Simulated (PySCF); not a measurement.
Compound: thionyl aniline, C6H5NOS.
Numbering: `[O:1]=[S:2]=[N:3][c:4]1[cH:5][cH:6][cH:7][cH:8][cH:9]1` (hydrogens: H10 on C5; H11 on C6; H12 on C7; H13 on C8; H14 on C9)

The calculation used PBE0-D3(BJ)/def2-TZVP geometry optimisation, gas phase in PySCF 2.14.0.

(1) What internal coordinates does the optimisation give?

## Answers

(1) 
```
          bond  length (bohr)
         O1=S2          2.755
         S2=N3          2.856
         N3–C4          2.621
  C4–C5, C4–C9          2.645
  C5–C6, C8–C9          2.612
  C6–C7, C7–C8          2.624
C5–H10, C9–H14          2.045
C6–H11, C8–H13          2.048
        C7–H12          2.048
```

Bonds in one row agree within 0.02 bohr and their mean is given. A selection of angles:
```
    angle  degrees
 O1–S2–N3    120.6
 S2–N3–C4    132.8
 N3–C4–C5    116.2
 N3–C4–C9    124.2
 C5–C4–C9    119.6
 C4–C5–C6    120.3
C4–C5–H10    118.3
C6–C5–H10    121.4
 C5–C6–C7    120.0
C5–C6–H11    119.9
C7–C6–H11    120.2
 C6–C7–C8    120.0
C6–C7–H12    120.0
 C7–C8–C9    120.6
C4–C9–H14    119.6
```

Dihedral angles: O1–S2–N3–C4 0° (synperiplanar); S2–N3–C4–C5 -179° (antiperiplanar).

The 6-membered ring C4–C5–C6–C7–C8–C9 has internal angles of 119.5° to 120.6° (sum 720°, against 720° for a flat polygon); it is planar, 0.00 Å rms from its mean plane, widest ring torsion 0°. Of the pairs four or more bonds apart, O1···H14 is among the closest relative to their van der Waals radii: 2.34 Å, 86 % of the sum of Bondi's values. The 9 heavy atoms lie in one plane (0.012 Å rms). S2 (sulfur bonded to N and O) is bent (angle 120.6°).

Not checked by PBE0-D3(BJ)/def2-TZVP frequencies. One conformer, not necessarily the lowest.

Time: 4.1 min wall, 9.7 min CPU; peak memory 1.9 GiB. Hardware: Intel Xeon Platinum 8488C, 2 threads, no GPU, shared host with 96 logical CPUs at a one-minute load of 33. These figures are those of the optimisation.
